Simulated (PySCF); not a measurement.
C2H10BN, charge -1, doublet, at the geometry of the source list (a state made from the parent by changing its charge; the spin is typed, not shown lowest) (in this run its highest filled SCF level lies above zero, so its values depend strongly on the basis, on diffuse functions most of all). Base run: B3LYP/6-31G run with PySCF.

Here is a job for PySCF.
```python
from pyscf import gto, scf, dft

mol = gto.Mole()
mol.atom = '''
    B     1.25460000    0.28220000    0.81690000
    H     1.84900000   -0.72330000    1.06550000
    H     1.76290000    0.91750000   -0.05490000
    H     1.03460000    0.93010000    1.79660000
    C    -0.10710000   -1.14110000   -0.83750000
    N    -0.21740000   -0.18940000    0.25800000
    C    -1.03850000    0.95350000   -0.11320000
    H    -1.08970000   -1.47870000   -1.18160000
    H     0.41760000   -0.66330000   -1.66360000
    H     0.47850000   -1.99910000   -0.51580000
    H    -0.63880000   -0.65320000    1.05850000
    H    -2.04080000    0.64840000   -0.42920000
    H    -0.55050000    1.48220000   -0.93080000
    H    -1.11440000    1.63410000    0.73130000
'''
mol.basis = '6-31g'
mol.charge = -1
mol.spin = 1
mol.verbose = 4
mol.build()

mf = dft.UKS(mol)
mf.xc = 'b3lyp'
mf.kernel()
```

Each row names what was changed in the base input (with any setting that the change needs).

| change | E (Eh) | HOMO (eV) | <S^2> | core-seconds (rough) |
|---|---|---|---|---|
| base | -161.66409 | 5.36 | 0.751 | 8 |
| functional = tpssh | -161.67420 | 5.59 | 0.751 | 20 |
| functional = bhandhlyp | -161.52581 | 4.92 | 0.751 | 9 |
| functional = wb97x | -161.59217 | 3.85 | 0.751 | 20 |
| functional = hse06 | -161.45911 | 5.56 | 0.751 | 20 |
| functional = b3lyp; dispersion = d4 | -161.68088 | 5.36 | 0.751 | 8 |
| functional = b3lyp; dispersion = d3bjm | -161.68370 | 5.36 | 0.751 | 8 |
| functional = hf | -160.42602 | 4.10 | 0.753 | 0.8 |
| functional = pbe0; dispersion = d4 | -161.45332 | 5.20 | 0.751 | 8 |
| functional = tpss | -161.69179 | 5.79 | 0.751 | 20 |
| functional = pbe0 | -161.44451 | 5.20 | 0.751 | 8 |
| functional = o3lyp | -161.58639 | 5.67 | 0.751 | 8 |
| functional = m06l | -161.63246 | 5.81 | 0.751 | 10 |

Total energies compare only within one method and basis.

Open shells are given as the SCF converged; they aren't shown to be the lowest states, and a large step between rows can be another state.
